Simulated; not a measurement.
Isolated molecules relaxed with PBE0-D4/def2-TZVP; ΔE leaves out vibrations. CBS: MP2 limit from def2 TZ/QZ plus the TZ coupled-cluster correction, frozen cores. DFT in def2-TZVPP. B3LYP here is the variant with VWN-RPA as its local correlation; programs differ in this. One conformer a species, not always the lowest.

`CC(=N)SBO` + ethanol → `OBCCO` + `CC(=N)S`  (formal exchange of groups at a B–S bond)

`CC(=N)SBO`:

Z-matrix (Å, degrees):
```
C
C 1 1.490
H 1 1.089 2 108.1
H 1 1.092 2 111.0 3 -120.4
H 1 1.092 2 111.0 3 120.3
N 2 1.261 1 120.9 3 -0.2
S 2 1.797 1 119.6 3 179.7
H 6 1.019 2 112.7 1 -180.0
B 7 1.812 2 108.5 1 0.7
O 9 1.351 7 119.7 2 -180.0
H 9 1.190 7 122.5 2 0.1
H 10 0.962 9 115.3 7 0.0
```

`CCO`:

Cartesian coordinates in Å:
```
C 0.429 0.098 -0.800
C -0.480 0.254 0.400
O -0.594 -0.931 1.160
H 0.454 1.018 -1.391
H 0.085 -0.716 -1.440
H 1.456 -0.122 -0.489
H -1.496 0.492 0.076
H -0.139 1.090 1.028
H 0.284 -1.183 1.457
```

`OBCCO`:

```xyz
12

O     2.144    0.644   -1.139
B     1.196   -0.223   -0.708
C     0.187    0.239    0.395
C    -1.220   -0.310    0.243
O    -2.048   -0.053    1.359
H     2.741    0.262   -1.787
H     1.168   -1.339   -1.166
H     0.590   -0.132    1.350
H     0.175    1.333    0.471
H    -1.191   -1.398    0.145
H    -1.682    0.082   -0.675
H    -2.060    0.896    1.509
```

`CC(=N)S`:

Z-matrix (Å, degrees):
```
C
C 1 1.494
H 1 1.093 2 110.6
H 1 1.093 2 110.6 3 -119.3
H 1 1.089 2 108.9 3 120.4
N 2 1.262 1 121.1 3 -120.4
S 2 1.781 1 116.7 3 59.5
H 6 1.019 2 112.9 1 -180.0
H 7 1.342 2 97.8 1 0.1
```

```json
{"level": "PBE-D4", "ΔE (kJ/mol)": "69.6", "difference from CCSD(T)/CBS": "4.3"}
{"level": "PBE0-D4", "ΔE (kJ/mol)": "67.5", "difference from CCSD(T)/CBS": "2.2"}
{"level": "ωB97X-V", "ΔE (kJ/mol)": "63.0", "difference from CCSD(T)/CBS": "-2.3"}
{"level": "ωB97M-V", "ΔE (kJ/mol)": "62.4", "difference from CCSD(T)/CBS": "-2.9"}
{"level": "B3LYP", "ΔE (kJ/mol)": "63.6", "difference from CCSD(T)/CBS": "-1.7"}
{"level": "CCSD(T)/def2-TZVPP", "ΔE (kJ/mol)": "64.8", "difference from CCSD(T)/CBS": "-0.5"}
{"level": "MP2/def2-QZVPP", "ΔE (kJ/mol)": "68.6", "difference from CCSD(T)/CBS": "3.3"}
{"level": "SCS-MP2/def2-QZVPP", "ΔE (kJ/mol)": "65.8", "difference from CCSD(T)/CBS": "0.5"}
{"level": "HF/CBS(def2)", "ΔE (kJ/mol)": "58.4", "difference from CCSD(T)/CBS": "-6.9"}
{"level": "CCSD/CBS(def2)", "ΔE (kJ/mol)": "62.2", "difference from CCSD(T)/CBS": "-3.1"}
{"level": "CCSD(T)/CBS", "ΔE (kJ/mol)": "65.3", "difference from CCSD(T)/CBS": "0"}
```

Largest T1 diagnostic among the species: 0.014.

In def2-TZVPP, CCSD(T) changes the Hartree–Fock value by +5.8 kJ/mol (the triples alone add +3.1 kJ/mol) and MP2 changes it by +9.5 kJ/mol.

CCSD(T)/CBS has its own doubt, a few kJ/mol and more with outer-core shells, so smaller differences from it don't rank the levels.

Wall-clock times of runs on species here (9 to 12 atoms): PBE-D4/def2-TZVPP single point (4 runs), 1.2 to 3.1 s each on 2 to 4 threads; B97M-V/def2-TZVPP single point (2 runs), 3.5 to 5.5 s each on 2 threads; wB97X-V/def2-TZVPP single point (4 runs), 3 to 9.5 s each on 2 to 4 threads; MP2/def2-QZVPP single point (4 runs), 8 to 35 s each on 2 to 4 threads; PBE0-D4/def2-TZVP relaxation (4 runs), 8 to 38 s each on 2 to 4 threads; CCSD(T)/def2-TZVPP single point (4 runs), 23 s to 5.2 min each on 2 to 4 threads. They ran on AMD EPYC 9R45 or Arm Neoverse V1 (where recorded). Some hosts were shared with other jobs. The program was a development build.
